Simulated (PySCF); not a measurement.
C$_{4}$H$_{9}$O$_{2}$S, charge +1, singlet, geometry from GFN2-xTB. Base run: DF-BLYP/6-31G* (PySCF).

PySCF was given this input:
```python
from pyscf import gto, scf, dft

mol = gto.Mole()
mol.atom = '''
    O     1.51152948    0.46643886   -1.24309723
    S     0.62912650    0.24409693   -0.15893908
    O     1.27185554    0.70569780    1.20618995
    C    -0.98062429    1.07394080   -0.20980790
    C    -1.93264431   -0.10768255   -0.28481530
    C    -1.34456367   -1.23699743    0.57124462
    C     0.08377631   -1.46043585    0.11289643
    H     2.18642629    1.01690896    1.19639492
    H    -1.01882340    1.73861810   -1.06683965
    H    -1.07813283    1.63362773    0.71664594
    H    -2.03764828   -0.44275329   -1.31783511
    H    -2.92128192    0.16891887    0.08009021
    H    -1.35807917   -0.95174420    1.62418067
    H    -1.93697440   -2.14443754    0.45965375
    H     0.72363159   -1.93507359    0.84927960
    H     0.15211376   -1.97965890   -0.84039368
'''
mol.basis = '6-31g*'
mol.charge = 1
mol.verbose = 4
mol.build()

mf = dft.RKS(mol)
mf.xc = 'blyp'
mf = mf.density_fit(auxbasis='def2-universal-jkfit')
mf.kernel()
```

Variants of this job, named by their change:

```csv
change,basis functions,E (Eh),HOMO (eV),HOMO-LUMO gap (eV),core-seconds (rough)
base,120,-705.99217,-12.29,6.27,40
basis = STO-3G,48,-697.45903,-9.41,5.99,10
basis = 3-21G,85,[?],[?],[?],20
basis = pcseg-0,85,[?],[?],[?],20
basis = pc-1,147,-705.96844,-12.49,6.28,30
basis = def2-SVP,147,[?],[?],[?],40
basis = pcseg-1,147,-705.94976,-12.51,6.29,50
basis = 6-31+G*,148,-706.00312,-12.47,6.15,50
basis = 6-311++G**,225,-706.13004,-12.53,6.14,80
basis = def2-SVPD,225,-705.69609,-12.53,6.23,50
basis = aug-pcseg-1,246,-705.97447,-12.48,6.15,60
basis = aug-cc-pVDZ,246,-706.05804,-12.39,6.12,90
"basis = 6-311+G(2d,p)",[?],[?],-12.51,[?],90
```

**Question.** Complete the blanks.

**Answer.** 
- basis = 3-21G, E (Eh): -702.23286
- basis = 3-21G, HOMO (eV): -12.01
- basis = 3-21G, HOMO-LUMO gap (eV): 6.21
- basis = pcseg-0, E (Eh): -704.57630
- basis = pcseg-0, HOMO (eV): -12.37
- basis = pcseg-0, HOMO-LUMO gap (eV): 5.98
- basis = def2-SVP, E (Eh): -705.65747
- basis = def2-SVP, HOMO (eV): -12.34
- basis = def2-SVP, HOMO-LUMO gap (eV): 6.24
- basis = 6-311+G(2d,p), basis functions: 251
- basis = 6-311+G(2d,p), E (Eh): -706.16213
- basis = 6-311+G(2d,p), HOMO-LUMO gap (eV): 6.11

Totals compare only among sets that treat the same electrons; sets with core potentials leave the core out.
